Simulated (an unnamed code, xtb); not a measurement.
## C6H9ClS: 7 structures ranked

7 gas-phase structures of C6H9ClS, from a drawn sample of its isomers (lower ones may exist). Each was relaxed with GFN2-xTB; where two conformers were screened, the lower at r2SCAN-D4/def2-SVP is listed:

A. `S[C@@H]1CC/C(=C/Cl)C1`, a singlet
B. `C/C=C(/CCl)C(C)=S`, a singlet
C. `C[C@@H]1C[C@@H](Cl)CC1=S`, a singlet
D. `C[C@@H]1CCC(=S)[C@H]1Cl`, a singlet
E. `CC(=S)C1(Cl)CCC1`, a singlet
F. `C/C=C(/Cl)CC(C)=S`, a singlet
G. `C[C@]1(Cl)CCCC1=S`, a singlet

Make a reasoned guess at their ranking by r2SCAN-D4/def2-SVP single-point energy.

Calculated order at r2SCAN-D4/def2-SVP: G (0.0), C (0.7), D (4.3), A (9.5), F (19.8), B (21.3), E (24.2) kcal/mol. Less than 1 kcal/mol parts G and C, so the order within that pair means little.

Energies above the lowest of each column, in kcal/mol; the last columns are at B3LYP-D3(BJ)/def2-SVP geometries and were run for some of them only (a dash: not run or not comparable):

| structure | GFN2-xTB | HF/STO-3G | r2SCAN-D4/def2-SVP | B3LYP-D3(BJ)/def2-SVP | CCSD(T)/def2-SVP + ΔMP2/def2-TZVPP |
| --- | --- | --- | --- | --- | --- |
| G | 0.0 | 0.0 | 0.0 | 0.0 | 0.0 |
| C | 1.3 | 0.6 | 0.7 | 0.5 | 0.3 |
| D | 2.8 | 1.7 | 4.3 | 3.9 | 2.9 |
| A | 6.4 | 4.9 | 9.5 | 8.4 | 7.7 |
| F | 24.3 | 47.4 | 19.8 | 16.8 | – |
| B | 28.4 | 47.7 | 21.3 | – | – |
| E | 18.1 | 27.2 | 24.2 | – | – |

Every level run on G puts it lowest or level with the lowest. Flexible structures stand in one conformer each, not always the lowest. Frequencies (GFN2-xTB) were run for A, C, D, G alone. ΔMP2 is the change of the MP2 energy from the smaller to the larger basis.

Over these structures GFN2-xTB departs from r2SCAN-D4/def2-SVP by 3.3 kcal/mol on average once a common shift is removed. The r2SCAN-D4/def2-SVP energy: about 2.4 s on a shared host (unnamed code).

Hardware for the timed runs behind this: 4 threads of Arm Neoverse V2. The machines were shared, and the unnamed code was a development build.
